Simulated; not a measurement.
Effect of the nuclear size on the radon ion Rn3+, [Hg] 6p3. All-electron calculation, Dirac Kohn-Sham, PBE, spin-unpolarised, spherical densities, finite nucleus; open shells fill j = l - 1/2 first; Fermi nuclear charge, rms radius 5.6915 fm. Program: a radial shooting solver on a logarithmic mesh with Libxc functionals. The rms radius is varied about that value; shifts are against it.

rms radius (fm),total energy shift (eV),density at nucleus (e/bohr^3),1s1/2 shift (meV),2s1/2 shift (meV),5p1/2 shift (meV),6s1/2 shift (meV),6p1/2 shift (meV),6p3/2 shift (meV),7s1/2 (empty) shift (meV)
4.6898,-65.7,4.129e+06,-25900,-4100,0.287,-8.96,0.665,1.25,-2.07
5.4923,-13.6,3.825e+06,-5360,-847,0.057,-1.85,0.137,0.259,-0.429
5.6915,0,3.76e+06,0.000,0.000,0.000,0.000,0.000,0.000,0.000
5.885,13.4,3.7e+06,5300,838,-0.056,1.83,-0.136,-0.256,0.424
6.8469,83.6,3.437e+06,33000,5210,-0.333,11.4,-0.842,-1.59,2.63

Slopes of the eigenvalues against <r^2> in GHz/fm^2, as finite differences over the two radii next to the reference (eigenvalue slopes, not the field-shift constants of lines): 1s1/2 577000, 2s1/2 91200, 5p1/2 -6.14, 6s1/2 199, 6p1/2 -14.8, 6p3/2 -27.9, 7s1/2 (empty) 46.1.

Timing: 5 timed runs behind this took 0.19 to 0.2 s of wall time each (median 0.19 s), on one thread (processor not recorded).
